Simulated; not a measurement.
Program: an electronic-structure code. Geometries: PBE0-D4/def2-TZVP. ΔE: electronic, gas phase. CCSD(T)/CBS is the MP2 limit (def2-TZVPP, def2-QZVPP) plus CCSD(T) − MP2 in def2-TZVPP, frozen cores. This one scheme is used for every species. Functionals use def2-TZVPP. B3LYP here is the variant with VWN-RPA as its local correlation; programs differ in this. One conformer a species, not always the lowest. Close contacts that the SMILES don't draw, and that count in the energies: S···B 2.12 Å in `CB[SiH](C)S`.

`CB[SiH](C)S` + H₂S → `C[SiH](S)S` + `BC`  (cleavage of the Si–B bond)

(1) Is it downhill or uphill in electronic energy at CCSD(T)/CBS, and by how much? (Estimate.)

(2) What do these levels give: PBE-D4, PBE0-D4, B2PLYP, BLYP, B3LYP, RPA@PBE/def2-TZVPP? (Estimate.)

Largest T1 diagnostic among the species: 0.011.

Answers

(1) The calculation gave: Downhill: ΔE = -86.7 kJ/mol.

(2) The program gave: PBE-D4 -59.1, PBE0-D4 -71.9, B2PLYP -92.3, BLYP -86.4, B3LYP -93.6, RPA@PBE/def2-TZVPP -76.5 kJ/mol.

Leaving LDA and LC-ωPBE aside and taking each functional with its dispersion term where it has one, the values, not all of them listed here, spread over 46.6 kJ/mol, from BHLYP-D4 to PBE-D4. LDA lies +20.1 kJ/mol from PBE without D4. In def2-TZVPP, CCSD(T) changes the Hartree–Fock value by +63.1 kJ/mol (the triples alone add +9.2 kJ/mol) and MP2 changes it by +61.1 kJ/mol. From PBE to PBE0 (25 % exact exchange), in def2-TZVPP and without D4, ΔE moves by −12.5 kJ/mol.

Wall-clock times of runs on species here (3 to 14 atoms): PBE-D4/def2-TZVPP single point (4 runs), 0.2 to 4.8 s each; BHLYP-D4/def2-TZVPP single point (4 runs), 1.4 to 75 s each; PBE0-D4/def2-TZVP relaxation (4 runs), 0.6 to 43 s each; CCSD(T)/def2-TZVPP single point (4 runs), 0.3 s to 16 min each. They ran on 2 to 4 threads of Arm Neoverse V1 or Arm Neoverse V2 (where recorded). Some hosts were shared with other jobs. The program was a development build.
